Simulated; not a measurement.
Two isomers of C3H9NSi: A = `C/N=C(\C)[SiH3]`, B = `C=CN[SiH2]C`.

Gas-phase electronic energies from the program, PBE0-D4/def2-TZVP geometries. CCSD(T)/CBS adds triple-zeta CCSD(T) − MP2 to the extrapolated MP2 energy (def2 sets, frozen cores). DFT in def2-TZVPP. B3LYP here is the variant with VWN-RPA as its local correlation; programs differ in this. One conformer a species, not always the lowest.

(1) Which is lower in electronic energy at CCSD(T)/CBS, and by how much? (Estimate.)

(2) Give E(B) − E(A) in kJ/mol with r2SCAN-D4, PBE-D4, B3LYP-D4, B2PLYP, MP2/def2-TZVPP, HF/def2-TZVPP, B3LYP. (Estimate.)

Largest T1 diagnostic: 0.012.

Answers

(1) Computed: B, by 125.5 kJ/mol.

(2) The program gave: r2SCAN-D4 -128.7, PBE-D4 -118.0, B3LYP-D4 -125.5, B2PLYP -127.5, MP2/def2-TZVPP -127.2, HF/def2-TZVPP -134.0, B3LYP -128.2. None reverses the order clearly.

In def2-TZVPP, CCSD(T) changes the Hartree–Fock value by +13.7 kJ/mol (the triples alone add +3.5 kJ/mol) and MP2 changes it by +6.8 kJ/mol. From PBE to PBE0 (25 % exact exchange), in def2-TZVPP and without D4, E(B) − E(A) moves by −7.1 kJ/mol.

Wall-clock times of runs on species here: CCSD(T)/def2-TZVPP single point (2 runs), 5.5 s to 4.8 min each. They ran on 2 to 4 threads of AMD EPYC 7R13 or Arm Neoverse V1, plus one NVIDIA H100 GPU for one of the runs. Shared hosts and GPUs; development build.
